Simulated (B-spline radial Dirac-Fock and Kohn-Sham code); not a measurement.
# Electron momentum distribution of Bk⁵¹⁺: Compton profiles

System: Bk⁵¹⁺, [Kr] 4d10.

The computed values come from a B-spline atomic structure program: the impulse approximation on configuration-average Dirac-Fock orbitals. pz is in atomic units of momentum; subshell profiles are per electron, for a selection of subshells; open shells are spread over both j values by their weights.

```
 pz   J total   J 2p3/2   J 4s1/2   J 4d3/2   J 4d5/2
  0     1.733    0.0143    0.0950    0.0475    0.0486
0.6     1.729    0.0143    0.0932    0.0475    0.0486
0.8     1.725    0.0143    0.0919    0.0475    0.0486
  1     1.721    0.0143    0.0902    0.0475    0.0486
1.2     1.716    0.0143    0.0882    0.0475    0.0486
1.4     1.710    0.0143    0.0858    0.0475    0.0486
1.6     1.703    0.0143    0.0832    0.0475    0.0486
1.8     1.695    0.0143    0.0804    0.0475    0.0486
  2     1.686    0.0143    0.0773    0.0475    0.0486
2.5     1.659    0.0143    0.0689    0.0474    0.0485
  3     1.625    0.0143    0.0600    0.0473    0.0484
  4     1.538    0.0143    0.0426    0.0466    0.0476
  5     1.426    0.0143    0.0285    0.0449    0.0457
  7     1.158    0.0142    0.0142    0.0370    0.0370
 10    0.7845    0.0140    0.0119    0.0192    0.0183
 15    0.4563    0.0132   0.00595   0.00382   0.00364
 20    0.3007    0.0117   0.00164   0.00263   0.00278
 30    0.1359   0.00779   0.00112   0.00153   0.00144
 40   0.06715   0.00439  0.000404  0.000491  0.000422
 60   0.02229   0.00118  4.37e-05  4.81e-05  3.54e-05
100  0.005443  0.000102  2.99e-05  1.33e-06    < 1e-6
```

J(0) = 1.733. The 4d5/2 subshell gives the largest part, 17 %.

Mean momentum ⟨p⟩ by subshell (a.u.): 1s1/2 124, 2s1/2 43.9, 2p1/2 56.7, 2p3/2 44.0, 3s1/2 21.8, 3p1/2 25.8, 3p3/2 22.1, 3d3/2 26.5, 3d5/2 25.4, 4s1/2 12.8, 4p1/2 14.3, 4p3/2 13.0, 4d3/2 14.6, 4d5/2 14.2.
